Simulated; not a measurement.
Ti(C5H4Cl)Cl3 (C5H4Cl4Ti), 14 atoms. Hardware: 4 threads of Intel Xeon on a shared host.

The 6-31G sets use Cartesian d functions.

(1) How many basis functions does each of these runs have, and roughly what does it cost? HF/6-31G, charge 0 singlet, energy; r2SCAN-D4/def2-TZVP, charge 0 singlet, energy, from earlier orbitals; B3LYP-D4/def2-TZVP, charge 0 singlet, energy, from earlier orbitals; B3LYP-D4/def2-TZVP, charge 1 doublet at the geometry of the charge 0 singlet, energy, from earlier orbitals; PBE0-D4/def2-SVP, charge 0 singlet, energy, from earlier orbitals; PBE0-D4/def2-TZVP, charge 0 triplet at the geometry of the charge 0 singlet, energy; PBE-D4/def2-TZVP, charge 0 singlet, energy and forces, from earlier orbitals; PBE-D4/def2-TZVP, charge 0 triplet at the geometry of the charge 0 singlet, energy, from earlier orbitals; PBE-D4/def2-TZVP, charge 1 doublet at the geometry of the charge 0 singlet, energy, from earlier orbitals; PBE0-D4/def2-TZVP, charge -1 doublet at the geometry of the charge 0 singlet, energy; B3LYP-D4/6-31G, charge 0 singlet, energy; PBE-D4/def2-SVP, charge 0 singlet, energy, from earlier orbitals.

Answers

(1) Other jobs shared the machine, so times can vary by a factor of up to 3. A dash marks memory too small to be measured apart from the calling script's.

```tsv
run	functions	fitting or Cholesky vectors	wall time	peak host memory (GiB)
HF/6-31G, charge 0 singlet, energy	134	1727	7.5 s	–
PBE-D4/def2-SVP, charge 0 singlet, energy, from earlier orbitals	193	2182	9.5 s	–
B3LYP-D4/6-31G, charge 0 singlet, energy	134	1727	11 s	0.58
PBE0-D4/def2-SVP, charge 0 singlet, energy, from earlier orbitals	193	1919	16 s	0.7
PBE-D4/def2-TZVP, charge 0 singlet, energy and forces, from earlier orbitals	372	2513	23 s	1
r2SCAN-D4/def2-TZVP, charge 0 singlet, energy, from earlier orbitals	372	2513	35 s	1.1
PBE-D4/def2-TZVP, charge 1 doublet at the geometry of the charge 0 singlet, energy, from earlier orbitals	372	2513	36 s	1.2
B3LYP-D4/def2-TZVP, charge 0 singlet, energy, from earlier orbitals	372	2591	42 s	2.1
B3LYP-D4/def2-TZVP, charge 1 doublet at the geometry of the charge 0 singlet, energy, from earlier orbitals	372	2442	72 s	2.4
PBE-D4/def2-TZVP, charge 0 triplet at the geometry of the charge 0 singlet, energy, from earlier orbitals	372	2513	1.9 min	2.5
PBE0-D4/def2-TZVP, charge -1 doublet at the geometry of the charge 0 singlet, energy	372	2442	2.7 min	2.9
PBE0-D4/def2-TZVP, charge 0 triplet at the geometry of the charge 0 singlet, energy	372	2442	6 min	3.4
```
